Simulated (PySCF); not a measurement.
Computed XPS line lists of a few unrelated compounds.

Method used: PySCF, delta-SCF UKS SCAN, pcX-2 on the ionised atom, pcseg-1 elsewhere, spin-free X2C. Geometries: PBE0-D3(BJ)/def2-SVP; isolated species, one conformer each.

Line lists (1s up to Mg, 2p3/2 beyond, nothing for Ge; areas count atoms within a level, one atom standing for each set equivalent by bonding):
1. Si 2p3/2: 106.74 eV
2. B 1s: 193.78 eV; C 1s: 289.09 (area 1), 290.07 (area 1) eV; N 1s: 407.94 eV
3. B 1s: 198.31 eV; S 2p3/2: 169.42 eV; Cl 2p3/2: 207.91 eV
4. C 1s: 291.25 (area 1), 292.68 (area 1), 292.76 (area 1) eV; Cl 2p3/2: 206.01 (area 1), 206.22 (area 1) eV

Structures:
A. `[SiH3][GeH3]`
B. `S=BCl`
C. `Cl[C@@H](CCl)C`
D. `CC[BH2-][NH3+]`

Q: Match each list to its structure.

A: 
- 1 = A: no other candidate has this set of levels. Si 2p3/2: 106.74 SiH3 silicon.
- 2 = D: no other candidate has this set of levels. B 1s: 193.78 four-coordinate boron; C 1s: 289.09 sp3 carbon bound to boron, 290.07 methyl carbon; N 1s: 407.94 nitrogen bonded to B and 3 H.
- 3 = B: no other candidate has this set of levels. B 1s: 198.31 boron bonded to Cl and S; S 2p3/2: 169.42 sulfur bonded to B; Cl 2p3/2: 207.91 chlorine bonded to B.
- 4 = C: no other candidate has this set of levels. C 1s: 291.25 methyl carbon, 292.68 sp3 C–Cl carbon, 292.76 sp3 C–Cl carbon; Cl 2p3/2: 206.01 alkyl chlorine, 206.22 alkyl chlorine.

The 2p values add to the ΔSCF energy of one spin-free hole a correction within the shell (spin–orbit coupling, ligand field). 1 of these hole states is spin-contaminated (⟨S²⟩ 0.90, against 0.75; counted from 0.85) and less certain.

Run times: 4 timed runs behind this (inputs of 3 to 14 atoms) needed 6.5 to 37 s of wall time each, on one thread of AMD EPYC 7B13 or Arm Neoverse V1 (where recorded). Some hosts were shared with other jobs.
